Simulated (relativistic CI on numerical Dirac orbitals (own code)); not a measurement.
Electric-dipole transitions in Pa52+

Method of calculation: Dirac-Coulomb-Breit CI, separate exchange-only KLI orbitals for each configuration, QED by a radiative potential, unscaled Slater integrals (own radial code, finite nucleus).

CI space (outside the closed core [Ar] 3d10): 4s2 4p6 4d3, 4s2 4p6 4d2 4f, 4s2 4p5 4d4, 4s 4p6 4d4, 4s 4p6 4d3 4f, 4s2 4p6 4d2 5s, 4s2 4p6 4d 4f 5s, 4s2 4p6 4d2 5p, 4s2 4p6 4d2 5d, 4s2 4p5 4d3 5s, 4s2 4p6 4d 4f2, 4s2 4p6 4f3, 4s 4p6 4d 4f3, 4s2 4p6 4f2 5s, 4s2 4p6 4f2 5p, 4s2 4p6 4d 5s2, 4s2 4p6 4f 5s2, 4s 4p6 4d 4f 5s2, 4s2 4p6 5s2 5p. Double excitations out of closed p, d and f shells are left out; levels of such configurations are missing from the list, as are those of other unlisted configurations, and high levels can miss mixing partners. These lack a partner that the ground configuration has and come out too high: 4s2 4p6 4d2 5d, 4s2 4p5 4d3 5s.

| λ vac (Å) | Lower | Upper | A (s⁻¹) | gf | Branching (%) |
| --- | --- | --- | --- | --- | --- |
| 34.314 | 4s2 4p6 4d3 2G_7/2 [5] | 4s2 4p6 4d2 4f 2G°_9/2 [166] | 8.35e+11 | 1.47e+00 | 34.7 |
| 34.375 | 4s2 4p6 4d3 4F_5/2 [2] | 4s2 4p6 4d2 4f 2F°_7/2 [154] | 7.74e+11 | 1.10e+00 | 40.0 |
| 34.428 | 4s2 4p6 4d3 2D_3/2 [1] | 4s2 4p6 4d2 4f 2F°_5/2 [87] | 5.34e+12 | 5.69e+00 | 98.7 |
| 34.604 | 4s2 4p6 4d3 4F_5/2 [2] | 4s2 4p6 4d2 4f 2G°_7/2 [147] | 1.41e+12 | 2.02e+00 | 47.1 |
| 34.612 | 4s2 4p6 4d3 4P_3/2 [3] | 4s2 4p6 4d2 4f 2D°_3/2 [156] | 1.82e+12 | 1.31e+00 | 58.2 |
| 34.619 | 4s2 4p6 4d3 4F_5/2 [2] | 4s2 4p6 4d2 4f 4G°_5/2 [146] | 3.14e+12 | 3.38e+00 | 60.0 |
| 34.744 | 4s2 4p6 4d3 4P_1/2 [4] | 4s2 4p6 4d2 4f 4D°_1/2 [159] | 3.69e+12 | 1.34e+00 | 84.0 |
| 34.887 | 4s2 4p6 4d3 2D_3/2 [1] | 4s2 4p6 4d2 4f 4D°_3/2 [83] | 1.43e+12 | 1.04e+00 | 76.7 |
| 34.905 | 4s2 4p6 4d3 4P_3/2 [3] | 4s2 4p6 4d2 4f 4G°_5/2 [146] | 1.92e+12 | 2.11e+00 | 36.7 |
| 34.905 | 4s2 4p6 4d3 2G_7/2 [5] | 4s2 4p6 4d2 4f 2H°_9/2 [157] | 2.97e+12 | 5.42e+00 | 64.1 |
| 34.911 | 4s2 4p6 4d3 2H_9/2 [6] | 4s2 4p6 4d2 4f 2H°_9/2 [157] | 1.43e+12 | 2.61e+00 | 30.9 |
| 34.936 | 4s2 4p6 4d3 2H_9/2 [6] | 4s2 4p6 4d2 4f 2I°_11/2 [155] | 4.12e+12 | 9.05e+00 | 98.5 |
| 35.020 | 4s2 4p6 4d3 2D_3/2 [1] | 4s2 4p5 4d4 4D°_3/2 [81] | 2.90e+12 | 2.13e+00 | 89.5 |
| 35.194 | 4s2 4p6 4d3 2G_7/2 [5] | 4s2 4p6 4d2 4f 2G°_7/2 [147] | 1.39e+12 | 2.06e+00 | 46.5 |
| 35.340 | 4s2 4p6 4d3 4F_7/2 [8] | 4s2 4p6 4d2 4f 2F°_7/2 [196] | 1.91e+12 | 2.87e+00 | 45.6 |
| 35.484 | 4s2 4p6 4d3 2D_5/2 [7] | 4s2 4p6 4d2 4f 2P°_3/2 [168] | 3.46e+12 | 2.61e+00 | 88.4 |
| 35.563 | 4s2 4p6 4d3 2D_5/2 [7] | 4s2 4p6 4d2 4f 2F°_5/2 [167] | 3.32e+12 | 3.77e+00 | 70.2 |
| 35.581 | 4s2 4p6 4d3 4F_7/2 [8] | 4s2 4p6 4d2 4f 4G°_9/2 [194] | 1.87e+12 | 3.55e+00 | 45.0 |
| 35.833 | 4s2 4p6 4d3 4F_9/2 [9] | 4s2 4p6 4d2 4f 4G°_11/2 [195] | 2.20e+12 | 5.09e+00 | 57.3 |
| 35.895 | 4s2 4p6 4d3 4F_9/2 [9] | 4s2 4p6 4d2 4f 4G°_9/2 [194] | 1.93e+12 | 3.73e+00 | 46.4 |
| 35.951 | 4s2 4p6 4d3 2D_5/2 [7] | 4s2 4p6 4d2 4f 4D°_7/2 [161] | 2.19e+12 | 3.39e+00 | 71.8 |
| 36.181 | 4s2 4p6 4d3 2H_11/2 [13] | 4s2 4p6 4d2 4f 2I°_13/2 [197] | 3.15e+12 | 8.65e+00 | 100.0 |
| 36.404 | 4s2 4p6 4d3 2H_11/2 [13] | 4s2 4p6 4d2 4f 4G°_11/2 [195] | 1.60e+12 | 3.82e+00 | 41.7 |
| 36.406 | 4s2 4p6 4d3 4F_5/2 [2] | 4s2 4p6 4d2 4f 4D°_3/2 [122] | 1.49e+12 | 1.19e+00 | 56.8 |
| 36.884 | 4s2 4p6 4d3 2H_9/2 [6] | 4s2 4p6 4d2 4f 2G°_9/2 [129] | 1.71e+12 | 3.49e+00 | 74.2 |
| 36.970 | 4s2 4p6 4d3 2G_7/2 [5] | 4s2 4p6 4d2 4f 4F°_5/2 [126] | 1.08e+12 | 1.32e+00 | 46.2 |
| 39.032 | 4s2 4p6 4d3 2H_11/2 [13] | 4s2 4p5 4d4 2G°_9/2 [178] | 2.17e+12 | 4.96e+00 | 81.6 |
| 39.210 | 4s2 4p6 4d3 2F_7/2 [15] | 4s2 4p5 4d4 2D°_5/2 [180] | 1.79e+12 | 2.47e+00 | 74.1 |
| 40.063 | 4s2 4p6 4d3 2H_9/2 [6] | 4s2 4p5 4d4 2F°_7/2 [92] | 9.10e+11 | 1.75e+00 | 67.9 |
| 40.520 | 4s2 4p6 4d3 2H_11/2 [13] | 4s2 4p5 4d4 2H°_11/2 [169] | 1.30e+12 | 3.84e+00 | 75.5 |

Terms are leading LS components. Brackets give the number of a level in order of energy, since labels repeat. The list gives strong lines, with weight on those to low levels, without lines whose two gauges differ by over a factor of 2.5, among the lowest 200 of 2172 levels, so that lines to higher ones, which can be the strongest, are missing. Levels whose partners in the same complex of configurations lie outside the list can be far off, and so can their lines. Rates are taken at the computed energies, electric ones in the length gauge.

At this charge energies of transitions that change n are usually good to better than 1 %, and those within a shell (Δn = 0) to a few per cent.

LS names give the leading component of a level, which can be under half, so a name can repeat, a term be missing and a line seem to break the LS rules.

The run behind this took 1.4 s of wall time on one thread of Arm Neoverse V2. The host was shared with other jobs, which can slow a run.
